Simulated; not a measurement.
## Competing steps

Reactants: C₂H₇AlO₂ ([CH3][CH2][Al]([OH])[OH]) (brackets give SMILES or just the links). Saddle points were found for several chosen steps; others may exist. Gas-phase electronic energies, without zero-point energy, by CCSD(T) at an estimated basis limit (MP2 extrapolated from triple and quadruple zeta, plus CCSD(T) − MP2 in triple zeta); the program, def2-TZVPP and QZVPP, frozen cores, on PBE0-D4/def2-TZVP structures. Extrapolation: Hartree–Fock as exp(−7.88 √X), correlation as X^−2.97. No counterpoise correction.

Problem. Rank the steps by the energy of their saddle points, lowest first, and give each saddle's height above the lowest. (An estimate is asked for; the value comes from the calculation.)
A. β-hydrogen elimination, to AlH₃O₂ ([OH][AlH][OH]) + C₂H₄ (C=C) (breaks or loosens Al–C, C–H; forms Al–H)
B. 1,2-elimination, to AlHO₂ ([O][Al][OH]) + C₂H₆ (CC) (breaks or loosens Al–C, H–O; forms C–H)

Solution. By the calculation: A (0.00 kcal/mol), B (21.96 kcal/mol). Heights count from the lowest.

The lowest of these saddles lies at 46.28 kcal/mol relative to the reactant.

Problem. Does the lowest of these saddles lead to the lowest end structure (the products still in contact)? (A judgement: the text doesn't fix the answer.)

Solution. The calculation gives: Yes. Relative to the reactant, the ends lie at 24.90 (AlH₃O₂ ([OH][AlH][OH]) + C₂H₄ (C=C)); 53.61 (AlHO₂ ([O][Al][OH]) + C₂H₆ (CC)) kcal/mol.

T1 diagnostic: at most 0.018.

For scale, one of the runs: CCSD(T)/def2-TZVPP, 264 basis functions, launched by `dft run in.yaml --threads 8 --pin off --events-out ev --progress --plain --max-ram 19148MiB`. Hardware: 8 CPU threads of an Arm Neoverse V1, shared host. Wall time 120 s; peak host memory 6.6 GiB.
